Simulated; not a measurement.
Program: an electronic-structure code. Geometries: PBE0-D4/def2-TZVP. ΔE: electronic, gas phase. CCSD(T)/CBS is the MP2 limit (def2-TZVPP, def2-QZVPP) plus CCSD(T) − MP2 in def2-TZVPP, frozen cores. DFT in def2-TZVPP. Scalar relativity is left out up to krypton.

`C[B](C)[ZnH]` + silanol → `[SiH3][O][ZnH]` + `CBC`  (cleavage of the Zn–B bond)

`C[B](C)[ZnH]`:

```xyz
11

C     0.604   -0.974   -0.956
B    -0.067    0.144   -0.089
C    -0.755   -0.254    1.261
Zn    0.109    2.165   -0.637
H     0.624   -0.783   -2.032
H     1.664   -0.975   -0.651
H     0.225   -1.986   -0.774
H     0.008   -0.078    2.038
H    -1.044   -1.307    1.337
H    -1.599    0.376    1.554
H     0.231    3.671   -1.051
```

`O[SiH3]`:

```xyz
6

O    -0.459   -0.271   -1.165
Si   -0.019    0.147    0.366
H     0.187   -0.722   -1.709
H     0.343   -1.047    1.179
H    -1.198    0.819    0.958
H     1.146    1.074    0.370
```

`[SiH3][O][ZnH]`:

```xyz
7

Si   -0.297    0.858    0.706
O     0.353   -0.001   -0.500
Zn    0.611   -1.514   -1.369
H    -1.769    0.635    0.809
H    -0.064    2.311    0.477
H     0.305    0.493    2.022
H     0.860   -2.782   -2.146
```

`CBC`:

Z-matrix (Å, degrees):
```
C
B 1 1.558
H 1 1.093 2 113.7
H 1 1.102 2 105.5 3 114.6
H 1 1.092 2 115.1 3 -128.0
C 2 1.557 1 123.5 3 143.0
H 2 1.204 1 118.3 3 -36.9
H 6 1.102 2 105.4 1 -101.6
H 6 1.093 2 113.8 1 143.8
H 6 1.093 2 115.0 1 15.7
```

CCSD(T)/CBS gives -112.7 kJ/mol.

Q: Another level gave -117.0 kJ/mol. Which?
A. BLYP-D4/def2-TZVPP
B. RPA@PBE/def2-TZVPP
C. CAM-B3LYP/def2-TZVPP
D. PBE0-D4/def2-TZVPP

A: C. CAM-B3LYP -117.0, PBE0-D4 -99.5, RPA@PBE/def2-TZVPP -110.6, BLYP-D4 -103.8 kJ/mol.

Largest T1 diagnostic among the species: 0.016.

Leaving LDA and LC-ωPBE aside and taking each functional with its dispersion term where it has one, the values, not all of them listed here, spread over 27.4 kJ/mol, from BHLYP-D4 to revPBE-D4. From PBE to PBE0 (25 % exact exchange), in def2-TZVPP and without D4, ΔE moves by −6.7 kJ/mol.

CCSD(T)/CBS has its own doubt, a few kJ/mol, so smaller differences from it don't rank the levels.

Wall times of runs on species here (6 to 11 atoms): BLYP-D4/def2-TZVPP single point (4 runs), 0.9 to 2.6 s each on 2 to 4 threads; BHLYP-D4/def2-TZVPP single point (4 runs), 1 to 3.6 s each on 2 to 4 threads; PBE0-D4/def2-TZVPP single point (4 runs), 1 to 3 s each on 2 to 4 threads; LC-wPBE/def2-TZVPP single point (2 runs), 1.1 to 3 s each on 4 threads; PBE0-D4/def2-TZVP relaxation (4 runs), 6 to 31 s each on 2 to 4 threads; PBE0-D4/def2-TZVP vibrational analysis (4 runs), 22 s to 2.2 min each on 2 to 4 threads. The processor was Arm Neoverse V2 (where recorded). Some hosts were shared, and the program was a development build.
